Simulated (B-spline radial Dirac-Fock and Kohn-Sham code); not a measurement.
## Satellites and hypersatellites of the K lines of Ds⁹⁺

System: darmstadtium as Ds⁹⁺, configuration [Rn] 5f14 6d1 (predicted ground configuration).

Method: multi-electron Dirac-Fock with separately optimised hole states, Breit and Lamb-shift corrections added in first order. Computed with a B-spline atomic structure program. Each two-hole energy is an average over J within one jj subconfiguration, not an observable level; in light atoms, where LS coupling holds, the j-resolved values are not observed lines, and for a K spectator the Kα1 hypersatellite is nearly forbidden. The model has no electron correlation.

Lines without a spectator: Kα2 (K-L2) 145940.1 eV, Kα1 (K-L3) 155595.6 eV, Kβ3 (K-M2) 172293.7 eV, Kβ1 (K-M3) 174633.9 eV. Shifts in eV with one spectator hole (a dash: not computed, or left out as unreliable):

```
spectator hole      Kα2      Kα1      Kβ3      Kβ1
        K (1s)  +2000.1  +2402.4  +2679.0  +2777.2
    L2 (2p1/2)   +322.6   +520.5        –   +799.5
    L3 (2p3/2)   +118.2   +173.7   +372.1        –
    M2 (3p1/2)        –    +95.5   +141.0   +172.7
    M3 (3p3/2)   +22.41        –    +74.5    +83.7
    M4 (3d3/2)    +4.41    +5.29        –        –
    M5 (3d5/2)    -1.84    +5.92        –        –
```
